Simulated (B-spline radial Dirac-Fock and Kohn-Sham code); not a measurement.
Elastic scattering of 144 eV positrons by atomic thorium

The computed values come from an atomic code on a B-spline grid: relativistic (Dirac) partial waves in the static field of the Dirac-Fock atom, without polarisation or absorption potentials. Below a few hundred eV the neglected polarisation potential matters, most of all at small angles.

```tsv
θ (°)	dσ/dΩ (a₀²/sr)
0	228
1	225
2	218
3	206
5	173
7	135
10	83.6
15	33.1
20	14.4
25	7.79
30	4.87
40	2.37
50	1.38
60	0.898
70	0.629
80	0.467
90	0.363
100	0.294
110	0.246
120	0.212
130	0.187
140	0.170
150	0.158
160	0.149
170	0.145
180	0.143
```

Question: What integrated cross sections go with this distribution?

Answer: The total elastic cross section is 34.8 a₀², the first transport cross section 5.20 a₀² and the second, weighted with (3/2) sin²θ, 9.13 a₀². The mean deflection is ⟨1 − cos θ⟩ = 0.150, and 4.1 % of the collisions scatter beyond 90°.

Phase shifts modulo π (rad) for κ = −1 to −5: -0.816, 0.363, 1.206, -1.350, -0.948.
